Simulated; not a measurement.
Reactions of FGeH₅Si (`[F][GeH2][SiH3]`).

Isolated molecules relaxed with PBE0-D4/def2-TZVP; ΔE leaves out vibrations. CCSD(T)/CBS adds triple-zeta CCSD(T) − MP2 to the extrapolated MP2 energy (def2 sets, frozen cores). This one scheme is used for every species. Functionals use def2-TZVPP. For Ge outer-core shells are correlated without core-valence functions, which leaves a few kJ/mol of doubt a bond. Scalar relativity is left out up to krypton. One conformer a species, not always the lowest.

| reaction | PBE-D4 (kJ/mol) | CCSD(T)/CBS(def2) (kJ/mol) |
| --- | --- | --- |
| `[F][GeH2][SiH3]` + CH₃NH₂ → `C[NH][GeH2][SiH3]` + H–F | 54 | 48 |
| `[F][GeH2][SiH3]` + `CC1=C(Cl)C1` → `[SiH3]C1=C(Cl)C1` + `[CH3][GeH2][F]` | -17 | -35 |
| `[F][GeH2][SiH3]` + `Cl[SiH]1CO[SiH2]1` → `[F][GeH2][SiH2]Cl` + `C1O[SiH2][SiH2]1` | 12 | 10 |
| `[F][GeH2][SiH3]` + `C#CO` → `C#C[O][GeH2][SiH3]` + H–F | 11 | 5 |
| `[F][GeH2][SiH3]` + `C[SiH2]O[SiH3]` → `[F][GeH2][SiH2][SiH3]` + `C[SiH2]O` | 71 | 97 |

Largest T1 diagnostic: 0.013, for `C#C[O][GeH2][SiH3]`.

Wall times of runs on species here: PBE0-D4/def2-TZVP vibrational analysis (10 runs), 1.2 s to 6.1 min each. They ran on 2 to 4 threads of various AMD EPYC and Arm Neoverse processors (where recorded). Some shared hosts; development build.
